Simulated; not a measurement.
Born–Oppenheimer molecular dynamics of B$_{2}$ClF$_{4}$H (8 atoms, charge 0, multiplicity 1). It starts from a rough guess of a transition structure, not a stationary point.

These are results of UKS r2SCAN-D4/STO-3G, not measurements.

* ensemble: NVE (velocity Verlet)
* time step: 0.5 fs
* steps asked: 124
* starting velocities drawn for: 300 K
* seed: 415549

First frame:

```xyz
8
Properties=species:S:1:pos:R:3
B -0.559 -1.065 0.231
Cl 1.572 -0.729 -0.006
F -1.003 -1.772 -0.770
F -0.821 -1.378 1.469
B 0.449 1.115 -0.230
H -0.867 0.400 -0.003
F 0.525 1.522 -1.466
F 0.705 1.907 0.775
```

Task: What does the run give?

Result: The run went to its last step.

```
steps done                                               : 124
time covered                                             : 62 fs
mean temperature over the second half                    : 550 K
spread of the potential energy over the second half      : 17.7 meV per atom
mean potential energy of the second half above the start : -24.3 meV per atom
```

The conserved energy stayed within 0.14 meV per atom of its start (net change -0.1 meV per atom), so the integration is sound. The kinetic energy rose, since the run started high on the potential surface and went downhill. It ends in pieces (BClF2 + BF2H), so much of that is their flight and rotation, not heat. A run of 0.062 ps of so small a system gives no equilibrium averages. The orbitals were unrestricted but ended closed-shell. Limits of this set-up: minimal basis.

Task: What happens to the structure?

Result: The planned step would form B1–H6, Cl2–B5 and break B1–Cl2, B5–H6. These pairs go: B1–H6 1.52 → 1.96 Å, Cl2–B5 2.17 → 2.63 Å, B1–Cl2 2.17 → 1.86 Å, B5–H6 1.51 → 1.23 Å. In the last frame they stand as before the step (other bonds may differ from the relaxed reactants and products). These pairs come and go: their bonding changes 8 times, last at 50 of 62 fs, so the outcome isn't settled. It ends as BClF2 + BF2H. Pairs count as bonded within 1.25 times the sum of covalent radii (0.12 Å more for H–H). The details hang on the random start.

Task: How do temperature and energy run in time?

Result: 
| time (fs) | T (K) | potential energy less start (eV) | conserved less start (meV/atom) |
| --- | --- | --- | --- |
| 0 | 300 | 0.000 | 0.00 |
| 2 | 380 | -0.062 | -0.04 |
| 4 | 446 | -0.114 | -0.08 |
| 6 | 411 | -0.087 | -0.07 |
| 8 | 303 | -0.002 | -0.02 |
| 10 | 229 | 0.055 | 0.01 |
| 12 | 259 | 0.032 | -0.01 |
| 14 | 329 | -0.023 | -0.07 |
| 16 | 311 | -0.009 | -0.07 |
| 18 | 215 | 0.066 | -0.01 |
| 20 | 167 | 0.103 | 0.02 |
| 22 | 238 | 0.048 | 0.00 |
| 24 | 373 | -0.057 | -0.06 |
| 26 | 435 | -0.105 | -0.09 |
| 28 | 374 | -0.058 | -0.02 |
| 30 | 343 | -0.033 | -0.01 |
| 32 | 389 | -0.069 | -0.05 |
| 34 | 428 | -0.099 | -0.05 |
| 36 | 442 | -0.110 | -0.05 |
| 38 | 437 | -0.107 | -0.03 |
| 40 | 431 | -0.102 | -0.05 |
| 42 | 386 | -0.068 | -0.07 |
| 44 | 298 | 0.002 | 0.03 |
| 46 | 362 | -0.048 | 0.01 |
| 48 | 542 | -0.189 | -0.10 |
| 50 | 615 | -0.245 | -0.06 |
| 52 | 641 | -0.265 | -0.01 |
| 54 | 718 | -0.324 | -0.05 |
| 56 | 759 | -0.357 | -0.10 |
| 58 | 722 | -0.327 | 0.05 |
| 60 | 858 | -0.433 | -0.08 |
| 62 | 954 | -0.508 | -0.10 |

Run time: 12 min on 1 thread of Intel(R) Xeon(R) Platinum 8259CL CPU @ 2.50GHz (Skylake/Cascade Lake), on a shared host, peak memory 0.19 GiB.
